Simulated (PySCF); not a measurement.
PySCF job for Ga(H)(OH)2(SH2) (GaH5O2S), SMILES S.[OH][GaH][OH] (of its parts, which are bonded in the computed structure), neutral, multiplicity 1, PBE/def2-TZVP. Geometry: B3LYP-D3(BJ)/def2-SVP. The structure was generated by enumeration; whether it is a known compound was not checked. One conformer was computed; it need not be the lowest.

```python
import numpy as np
from pyscf import gto, scf, dft, lo
from pyscf.data import radii
from pyscf.prop.polarizability import rks as pol

mol = gto.M(
    atom='''
    Ga    0.70407741    0.19651962   -0.22519853
    H     1.85264708   -0.79849896   -0.55760408
    O     0.60559971    1.26557340    1.23050666
    H     1.29882101    1.11889312    1.88583651
    O    -0.41182933    0.81675074   -1.51568579
    H    -0.72686077    1.70813538   -1.31446168
    S    -1.39278863   -1.47231188    0.51949065
    H    -1.66225794   -0.51638360    1.43976889
    H    -1.85429400   -0.70585747   -0.50280253
    ''',
    basis='def2-TZVP',
    charge=0,
    spin=0,
    max_memory=1600,
    verbose=4,
)
mf = dft.RKS(mol, xc='pbe').density_fit(auxbasis='def2-universal-jkfit')
mf.grids.level = 3
mf.conv_tol = 1e-10
mf.max_cycle = 100
mf.kernel()
mf.analyze()

dm = mf.make_rdm1()
dma, dmb = (dm[0], dm[1]) if dm.ndim == 3 else (dm / 2, dm / 2)
S, Zs, sl = mol.intor('int1e_ovlp'), mol.atom_charges(), mol.aoslice_by_atom()[:, 2:]
def atom_sum(d, blocks=sl):
    return np.array([d[p0:p1].sum() for p0, p1 in blocks])
pop = {'Mulliken': (atom_sum(np.diag(dma @ S)), atom_sum(np.diag(dmb @ S)))}
for name, c in (('lowdin', lo.orth_ao(mol, 'lowdin', pre_orth_ao=None)), ('meta_lowdin', lo.orth_ao(mol, 'meta_lowdin'))):
    c = S @ c
    pop[name] = (atom_sum(np.diag(c.T @ dma @ c)), atom_sum(np.diag(c.T @ dmb @ c)))
orbo = mf.mo_coeff[:, mf.mo_occ > 0]
c = S @ lo.vec_lowdin(lo.iao.iao(mol, orbo), S)
ref = lo.iao.reference_mol(mol).aoslice_by_atom()[:, 2:]
pop['IAO'] = (atom_sum(np.diag(c.T @ dma @ c), ref), atom_sum(np.diag(c.T @ dmb @ c), ref))
for name, (a, b) in pop.items():
    print(name, 'charges', (Zs - a - b).round(4), 'spin', (a - b).round(4))
PS, RS = (dma + dmb) @ S, (dma - dmb) @ S
mayer = np.array([[(PS[a:b, c:d] * PS[c:d, a:b].T + RS[a:b, c:d] * RS[c:d, a:b].T).sum() for c, d in sl] for a, b in sl])
c = S @ lo.orth_ao(mol, 'lowdin', pre_orth_ao=None)
wa, wb = c.T @ dma @ c, c.T @ dmb @ c
wiberg = np.array([[2 * (wa[a:b, e:f]**2 + wb[a:b, e:f]**2).sum() for e, f in sl] for a, b in sl])
for i in range(mol.natm):
    for j in range(i):
        if max(mayer[i, j], wiberg[i, j]) > 0.1:
            print(f'bond order {mol.atom_symbol(j)}{j + 1}-{mol.atom_symbol(i)}{i + 1}: Mayer {mayer[i, j]:.3f}, Wiberg (Lowdin) {wiberg[i, j]:.3f}')
# multipoles about the centre of nuclear charge
Zn = np.array([gto.charge(mol.atom_pure_symbol(i)) for i in range(mol.natm)])
O = Zn @ mol.atom_coords() / Zn.sum()
R = mol.atom_coords() - O
with mol.with_common_orig(O):
    r, rr = mol.intor('int1e_r'), mol.intor('int1e_rr').reshape(3, 3, mol.nao, mol.nao)
dip = (Zs @ R - np.einsum('xij,ij->x', r, dma + dmb)) * 2.541746473
q2 = np.einsum('a,ax,ay->xy', Zs, R, R) - np.einsum('xyij,ij->xy', rr, dma + dmb)
quad = (1.5 * q2 - 0.5 * np.trace(q2) * np.eye(3)) * 1.3450342
print('dipole / D', dip.round(4), 'traceless quadrupole (Buckingham) / D A', quad.round(4))
# charges fitted to the electrostatic potential on shells of 1.4 to 2.0 van der Waals radii
rv = radii.VDW[Zn]
leb = dft.LebedevGrid.MakeAngularGrid(50)[:, :3]
pts = np.vstack([p for s in (1.4, 1.6, 1.8, 2.0) for i in range(mol.natm) for p in [mol.atom_coord(i) + s * rv[i] * leb]
                 for p in [p[(np.linalg.norm(p[:, None] - mol.atom_coords(), axis=2) >= s * rv - 1e-6).all(1)]]])
A = 1 / np.linalg.norm(pts[:, None] - mol.atom_coords(), axis=2)
V = A @ Zs - np.hstack([np.einsum('gij,ij->g', mol.intor('int1e_grids', grids=p), dma + dmb) for p in np.array_split(pts, 40)])
n = mol.natm
esp = np.linalg.solve(np.block([[A.T @ A, np.ones((n, 1))], [np.ones((1, n)), np.zeros((1, 1))]]), np.r_[A.T @ V, mol.charge])[:n]
print('ESP charges', esp.round(4))
p = pol.Polarizability(mf)
p.max_cycle_cphf = 60
try:
    alpha = p.polarizability()
except RuntimeError as err:
    print('polarisability failed:', err)
```

Log of the run:

```
PySCF version 2.14.0

[INPUT] verbose = 4
[INPUT] num. atoms = 9
[INPUT] num. electrons = 68
[INPUT] charge = 0
[INPUT] spin (= nelec alpha-beta = 2S) = 0
[INPUT] symmetry False subgroup None
[INPUT] Mole.unit = angstrom
[INPUT] Symbol           X                Y                Z      unit          X                Y                Z       unit  Magmom
[INPUT]  1 Ga     0.704077410000   0.196519620000  -0.225198530000 AA    1.330513475393   0.371368259904  -0.425563545355 Bohr   0.0
[INPUT]  2 H      1.852647080000  -0.798498960000  -0.557604080000 AA    3.500995586675  -1.508944345150  -1.053718997140 Bohr   0.0
[INPUT]  3 O      0.605599710000   1.265573400000   1.230506660000 AA    1.144417593016   2.391587116535   2.325320581853 Bohr   0.0
[INPUT]  4 H      1.298821010000   1.118893120000   1.885836510000 AA    2.454415993731   2.114401559460   3.563714519606 Bohr   0.0
[INPUT]  5 O     -0.411829330000   0.816750740000  -1.515685790000 AA   -0.778244643763   1.543435210636  -2.864231033995 Bohr   0.0
[INPUT]  6 H     -0.726860770000   1.708135380000  -1.314461680000 AA   -1.373567785990   3.227908051880  -2.483972576436 Bohr   0.0
[INPUT]  7 S     -1.392788630000  -1.472311880000   0.519490650000 AA   -2.631989060108  -2.782266223144   0.981695052772 Bohr   0.0
[INPUT]  8 H     -1.662257940000  -0.516383600000   1.439768890000 AA   -3.141212254984  -0.975823579217   2.720768884769 Bohr   0.0
[INPUT]  9 H     -1.854294000000  -0.705857470000  -0.502802530000 AA   -3.504107814424  -1.333877301278  -0.950159076438 Bohr   0.0

nuclear repulsion = 367.980754344401
number of shells = 71
number of NR pGTOs = 295
number of NR cGTOs = 177
basis = def2-TZVP
ecp = {}


******** <class 'pyscf.df.df_jk.DFRKS'> ********
method = DFRKS
initial guess = minao
damping factor = 0
level_shift factor = 0
DIIS = <class 'pyscf.scf.diis.CDIIS'>
diis_start_cycle = 1
diis_space = 8
diis_damp = 0
SCF conv_tol = 1e-10
SCF conv_tol_grad = None
SCF max_cycles = 100
direct_scf = False
XC library pyscf.dft.libxc version 7.1.2
    S. Lehtola, C. Steigemann, M. J. T. Oliveira, and M. A. L. Marques,  SoftwareX 7, 1–5 (2018)
XC functionals = pbe
    J. P. Perdew, K. Burke, and M. Ernzerhof,  Phys. Rev. Lett. 77, 3865 (1996)
    J. P. Perdew, K. Burke, and M. Ernzerhof,  Phys. Rev. Lett. 78, 1396 (1997)
    J. P. Perdew, K. Burke, and M. Ernzerhof,  Phys. Rev. Lett. 77, 3865 (1996)
    J. P. Perdew, K. Burke, and M. Ernzerhof,  Phys. Rev. Lett. 78, 1396 (1997)
radial grids:
    Treutler-Ahlrichs [JCP 102, 346 (1995); DOI:10.1063/1.469408] (M4) radial grids

becke partition: Becke, JCP 88, 2547 (1988); DOI:10.1063/1.454033
pruning grids: <function nwchem_prune>
grids dens level: 3
symmetrized grids: False
atomic radii adjust function: <function treutler_atomic_radii_adjust>
small_rho_cutoff = 0
Set gradient conv threshold to 1e-05
Initial guess from minao.
tot grids = 116992
init E= -2475.54388546282
  HOMO = -0.293369745939714  LUMO = -0.0664816404539911  gap/eV = 6.17394
cycle= 1 E= -2475.63263523957  delta_E= -0.0887  |g|= 1.63  |ddm|= 2.25
  HOMO = -0.0415397088197366  LUMO = -0.0178753346731297  gap/eV = 0.64394
cycle= 2 E= -2471.60950772405  delta_E= 4.02  |g|= 4.34  |ddm|= 4.99
  HOMO = -0.195934477323654  LUMO = -0.0579426556781328  gap/eV = 3.75495
cycle= 3 E= -2475.8808410522  delta_E= -4.27  |g|= 0.775  |ddm|= 4.79
  HOMO = -0.238004929864206  LUMO = -0.0347187355788372  gap/eV = 5.53170
cycle= 4 E= -2476.00272263851  delta_E= -0.122  |g|= 0.318  |ddm|= 0.791
  HOMO = -0.234608122713746  LUMO = -0.0448136688850902  gap/eV = 5.16457
cycle= 5 E= -2476.01478239672  delta_E= -0.0121  |g|= 0.0806  |ddm|= 0.196
  HOMO = -0.236868923535238  LUMO = -0.0367303355301406  gap/eV = 5.44605
cycle= 6 E= -2476.01602308713  delta_E= -0.00124  |g|= 0.0484  |ddm|= 0.0873
  HOMO = -0.235813466978842  LUMO = -0.0366907547452156  gap/eV = 5.41840
cycle= 7 E= -2476.01640002069  delta_E= -0.000377  |g|= 0.0197  |ddm|= 0.0353
  HOMO = -0.237894734542421  LUMO = -0.0367992421120511  gap/eV = 5.47209
cycle= 8 E= -2476.01647286406  delta_E= -7.28e-05  |g|= 0.0047  |ddm|= 0.0137
  HOMO = -0.237752505985463  LUMO = -0.0364743168688696  gap/eV = 5.47706
cycle= 9 E= -2476.01647720951  delta_E= -4.35e-06  |g|= 0.00128  |ddm|= 0.00412
  HOMO = -0.237825622453305  LUMO = -0.0365482159982984  gap/eV = 5.47704
cycle= 10 E= -2476.01647754224  delta_E= -3.33e-07  |g|= 0.000538  |ddm|= 0.00137
  HOMO = -0.237826381686751  LUMO = -0.0365245798980065  gap/eV = 5.47770
cycle= 11 E= -2476.01647762676  delta_E= -8.45e-08  |g|= 0.000119  |ddm|= 0.00053
  HOMO = -0.237819665093886  LUMO = -0.0365196348618726  gap/eV = 5.47765
cycle= 12 E= -2476.01647763063  delta_E= -3.87e-09  |g|= 1.48e-05  |ddm|= 0.000112
  HOMO = -0.237818648132921  LUMO = -0.0365190561352621  gap/eV = 5.47764
cycle= 13 E= -2476.01647763068  delta_E= -4.09e-11  |g|= 9.93e-06  |ddm|= 1.92e-05
  HOMO = -0.237819231465398  LUMO = -0.0365206970692995  gap/eV = 5.47761
[...]
MO #173 energy= 8.70751689326847   occ= 0
MO #174 energy= 8.75720155569495   occ= 0
MO #175 energy= 18.6673535693696   occ= 0
MO #176 energy= 43.0767530245673   occ= 0
MO #177 energy= 43.1066764918174   occ= 0
 ** Mulliken pop on meta-lowdin orthogonal AOs  **
 ** Mulliken pop  **
pop of  0 Ga 1s           1.99997
pop of  0 Ga 2s           1.99959
pop of  0 Ga 3s           1.99680
pop of  0 Ga 4s           0.94831
pop of  0 Ga 5s           0.00644
pop of  0 Ga 6s           0.00083
pop of  0 Ga 2px          1.99995
pop of  0 Ga 2py          1.99995
pop of  0 Ga 2pz          1.99995
pop of  0 Ga 3px          1.99985
pop of  0 Ga 3py          1.99985
pop of  0 Ga 3pz          1.99983
pop of  0 Ga 4px          0.51745
pop of  0 Ga 4py          0.45502
pop of  0 Ga 4pz          0.37468
pop of  0 Ga 5px          0.00684
pop of  0 Ga 5py          0.00808
pop of  0 Ga 5pz          0.00972
pop of  0 Ga 6px          0.00016
pop of  0 Ga 6py          0.00019
pop of  0 Ga 6pz          0.00017
pop of  0 Ga 3dxy         1.99658
pop of  0 Ga 3dyz         1.99706
pop of  0 Ga 3dz^2        1.99819
pop of  0 Ga 3dxz         1.99757
pop of  0 Ga 3dx2-y2      1.99821
pop of  0 Ga 4dxy         0.00259
pop of  0 Ga 4dyz         0.00304
pop of  0 Ga 4dz^2        0.00477
pop of  0 Ga 4dxz         0.00338
pop of  0 Ga 4dx2-y2      0.00278
pop of  0 Ga 5dxy         0.00143
pop of  0 Ga 5dyz         0.00180
pop of  0 Ga 5dz^2        0.00340
pop of  0 Ga 5dxz         0.00228
pop of  0 Ga 5dx2-y2      0.00255
pop of  0 Ga 6dxy         0.00054
pop of  0 Ga 6dyz         0.00051
pop of  0 Ga 6dz^2        0.00068
pop of  0 Ga 6dxz         0.00050
pop of  0 Ga 6dx2-y2      0.00038
pop of  0 Ga 4f-3         0.00055
pop of  0 Ga 4f-2         0.00078
pop of  0 Ga 4f-1         0.00070
pop of  0 Ga 4f+0         0.00067
pop of  0 Ga 4f+1         0.00060
pop of  0 Ga 4f+2         0.00057
pop of  0 Ga 4f+3         0.00034
pop of  1 H 1s            1.06593
pop of  1 H 2s            0.00273
pop of  1 H 3s            0.00078
pop of  1 H 2px           0.00118
pop of  1 H 2py           0.00096
pop of  1 H 2pz           0.00019
pop of  2 O 1s            1.99993
pop of  2 O 2s            1.67052
pop of  2 O 3s            0.00362
pop of  2 O 4s            0.00070
pop of  2 O 5s            0.00007
pop of  2 O 2px           1.67189
pop of  2 O 2py           1.79882
pop of  2 O 2pz           1.54660
pop of  2 O 3px           0.00451
pop of  2 O 3py           0.00571
pop of  2 O 3pz           0.00459
pop of  2 O 4px           0.00018
pop of  2 O 4py           0.00019
pop of  2 O 4pz           0.00019
pop of  2 O 3dxy          0.00191
pop of  2 O 3dyz          0.00143
pop of  2 O 3dz^2         0.00055
pop of  2 O 3dxz          0.00251
pop of  2 O 3dx2-y2       0.00209
pop of  2 O 4dxy          0.00018
pop of  2 O 4dyz          0.00020
pop of  2 O 4dz^2         0.00008
pop of  2 O 4dxz          0.00010
pop of  2 O 4dx2-y2       0.00014
pop of  2 O 4f-3          0.00003
pop of  2 O 4f-2          0.00008
pop of  2 O 4f-1          0.00009
pop of  2 O 4f+0          0.00008
pop of  2 O 4f+1          0.00021
pop of  2 O 4f+2          0.00027
pop of  2 O 4f+3          0.00003
pop of  3 H 1s            0.65199
pop of  3 H 2s            0.00619
pop of  3 H 3s            0.00559
pop of  3 H 2px           0.00138
pop of  3 H 2py           0.00179
pop of  3 H 2pz           0.00100
pop of  4 O 1s            1.99993
pop of  4 O 2s            1.67330
pop of  4 O 3s            0.00312
pop of  4 O 4s            0.00065
pop of  4 O 5s            0.00006
pop of  4 O 2px           1.73926
pop of  4 O 2py           1.49949
pop of  4 O 2pz           1.78116
pop of  4 O 3px           0.00588
pop of  4 O 3py           0.00338
pop of  4 O 3pz           0.00539
pop of  4 O 4px           0.00014
pop of  4 O 4py           0.00020
pop of  4 O 4pz           0.00030
pop of  4 O 3dxy          0.00109
pop of  4 O 3dyz          0.00208
pop of  4 O 3dz^2         0.00172
pop of  4 O 3dxz          0.00179
pop of  4 O 3dx2-y2       0.00171
pop of  4 O 4dxy          0.00008
pop of  4 O 4dyz          0.00017
pop of  4 O 4dz^2         0.00012
pop of  4 O 4dxz          0.00023
pop of  4 O 4dx2-y2       0.00008
pop of  4 O 4f-3          0.00015
pop of  4 O 4f-2          0.00009
pop of  4 O 4f-1          0.00009
pop of  4 O 4f+0          0.00005
pop of  4 O 4f+1          0.00006
pop of  4 O 4f+2          0.00005
pop of  4 O 4f+3          0.00023
pop of  5 H 1s            0.65370
pop of  5 H 2s            0.00651
pop of  5 H 3s            0.00554
pop of  5 H 2px           0.00155
pop of  5 H 2py           0.00090
pop of  5 H 2pz           0.00172
pop of  6 S 1s            1.99999
pop of  6 S 2s            1.99961
pop of  6 S 3s            1.70330
pop of  6 S 4s            0.00190
pop of  6 S 5s            0.00021
pop of  6 S 2px           1.99986
pop of  6 S 2py           1.99984
pop of  6 S 2pz           1.99980
pop of  6 S 3px           1.71451
pop of  6 S 3py           1.51157
pop of  6 S 3pz           1.11278
pop of  6 S 4px           0.00333
pop of  6 S 4py           0.00208
pop of  6 S 4pz           0.01195
pop of  6 S 5px           0.00018
pop of  6 S 5py           0.00028
pop of  6 S 5pz           0.00058
pop of  6 S 6px           0.00020
pop of  6 S 6py           0.00012
pop of  6 S 6pz           0.00023
pop of  6 S 3dxy          0.00632
pop of  6 S 3dyz          0.01237
pop of  6 S 3dz^2         0.00098
pop of  6 S 3dxz          0.00235
pop of  6 S 3dx2-y2       0.00561
pop of  6 S 4dxy          0.00025
pop of  6 S 4dyz          0.00070
pop of  6 S 4dz^2         0.00018
pop of  6 S 4dxz          0.00039
pop of  6 S 4dx2-y2       0.00014
pop of  6 S 4f-3          0.00009
pop of  6 S 4f-2          0.00012
pop of  6 S 4f-1          0.00054
pop of  6 S 4f+0          0.00004
pop of  6 S 4f+1          0.00020
pop of  6 S 4f+2          0.00010
pop of  6 S 4f+3          0.00019
pop of  7 H 1s            0.84826
pop of  7 H 2s            0.00864
pop of  7 H 3s            0.00178
pop of  7 H 2px           0.00090
pop of  7 H 2py           0.00246
pop of  7 H 2pz           0.00184
pop of  8 H 1s            0.83120
pop of  8 H 2s            0.00904
pop of  8 H 3s            0.00207
pop of  8 H 2px           0.00127
pop of  8 H 2py           0.00189
pop of  8 H 2pz           0.00241
 [note: PySCF takes these on meta-Lowdin orbitals]
 ** Mulliken atomic charges  **
charge of    0Ga =      0.65389
charge of    1H =     -0.07177
charge of    2O =     -0.71751
charge of    3H =      0.33205
charge of    4O =     -0.72208
charge of    5H =      0.33007
charge of    6S =     -0.09290
charge of    7H =      0.13611
charge of    8H =      0.15212
Dipole moment(X, Y, Z, Debye): -0.45487, -0.46719,  1.63939
Mulliken charges [ 0.4108 -0.0691 -0.5338  0.2956 -0.5588  0.3055 -0.2725  0.2026  0.2197] spin [0. 0. 0. 0. 0. 0. 0. 0. 0.]
lowdin charges [-0.1116 -0.0885 -0.2249  0.159  -0.2339  0.1636  0.1835  0.0694  0.0833] spin [0. 0. 0. 0. 0. 0. 0. 0. 0.]
meta_lowdin charges [ 0.6539 -0.0718 -0.7175  0.3321 -0.7221  0.3301 -0.0929  0.1361  0.1521] spin [0. 0. 0. 0. 0. 0. 0. 0. 0.]
IAO charges [ 0.7788 -0.1417 -0.7636  0.35   -0.768   0.3473 -0.0849  0.1332  0.149 ] spin [0. 0. 0. 0. 0. 0. 0. 0. 0.]
bond order Ga1-H2: Mayer 0.916, Wiberg (Lowdin) 0.935
bond order Ga1-O3: Mayer 1.080, Wiberg (Lowdin) 1.522
bond order O3-H4: Mayer 0.899, Wiberg (Lowdin) 1.052
bond order Ga1-O5: Mayer 1.063, Wiberg (Lowdin) 1.463
bond order O5-H6: Mayer 0.893, Wiberg (Lowdin) 1.047
bond order Ga1-S7: Mayer 0.298, Wiberg (Lowdin) 0.596
bond order S7-H8: Mayer 0.945, Wiberg (Lowdin) 1.039
bond order S7-H9: Mayer 0.919, Wiberg (Lowdin) 1.009
dipole / D [-0.4549 -0.4672  1.6394] traceless quadrupole (Buckingham) / D A [[ 4.3711 -0.0286  2.0583]
 [-0.0286 -2.2958 -1.8729]
 [ 2.0583 -1.8729 -2.0753]]
ESP charges [ 0.7107 -0.1735 -0.7293  0.3637 -0.7034  0.3779 -0.2049  0.1724  0.1865]
Isotropic polarizability 59.5982413323
Polarizability anisotropy 6.19494928596
 [note: PySCF takes this from the diagonal elements only, in the input axes; it leaves out xy = 5.57, xz = -2.08 and yz = -1.07 bohr^3, so the true, rotation-invariant anisotropy is considerably larger]
```

Self-consistency was reached.
